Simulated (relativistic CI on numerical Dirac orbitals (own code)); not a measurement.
**One change at a time: Rf⁸¹⁺**

Base calculation: Dirac-Coulomb-Breit CI, KLI orbitals optimised for each configuration, model QED (radiative potential, 1s self-energy scaled to tabulated hydrogen-like ionisation energies), unscaled Slater integrals.

Configurations in the expansion (outside the closed core [Ne]): 3s2 3p6 3d5, 3s2 3p5 3d6, 3s2 3p4 3d7, 3s 3p6 3d6, 3p6 3d7, 3s 3p5 3d7, 3s2 3p6 3d4 4s, 3s2 3p6 3d4 4p, 3s2 3p4 3d6 4s, 3s2 3p5 3d5 4s, 3s2 3p6 3d4 4f, 3s2 3p6 3d3 4s2, 3s2 3p6 3d4 5s, 3p6 3d6 4s, 3p6 3d5 4s2. Levels of other configurations are missing.

Variants: (1) one mean potential for all configurations; (2) only the first 3 configurations. Shifts of the energy above 3s2 3p6 3d5 2D_5/2, in eV, for the lowest level and the first level of each name with at least 55 % of one term (blank where a level changes its place among those of its configuration and J or its character, or is not in the variant):

| Level | Base | Δ(1) | Δ(2) |
| --- | --- | --- | --- |
| 3s2 3p6 3d5 2D_5/2 | 0.00 | 0.00 | 0.00 |
| 3s2 3p6 3d5 2D_3/2 | 406.43 | 0.00 | +0.02 |
| 3s2 3p6 3d5 4G_9/2 | 696.09 | +0.10 | -0.14 |
| 3s2 3p6 3d5 2I_13/2 | 697.43 | +0.11 | -0.34 |
| 3s2 3p6 3d5 4D_1/2 | 708.15 | +0.09 | +0.09 |
| 3s2 3p6 3d5 2G_7/2 | 719.72 | +0.09 | +0.10 |
| 3s2 3p6 3d5 4F_5/2 | 725.86 | +0.07 | -0.07 |
| 3s2 3p6 3d5 2P_3/2 | 774.61 | +0.04 | +0.24 |
| 3s2 3p5 3d6 4H°_13/2 | 1182.38 | -0.47 | -0.12 |
| 3s2 3p5 3d6 4I°_15/2 | 1192.82 | -0.47 | -0.33 |

At this charge energies of transitions that change n are usually good to better than 1 %, and those within a shell (Δn = 0) to a few per cent.

Ionisation energy from the two ground configurations alone: base 11179 eV. The NIST ASD value (theoretical) is 11180 eV.

LS names give the leading component of a level, which can be under half, so a name can repeat, a term be missing and a line seem to break the LS rules.

Timing: 3 timed runs behind this needed 0.16 to 1.1 s of wall time each, on one thread (processor not recorded).
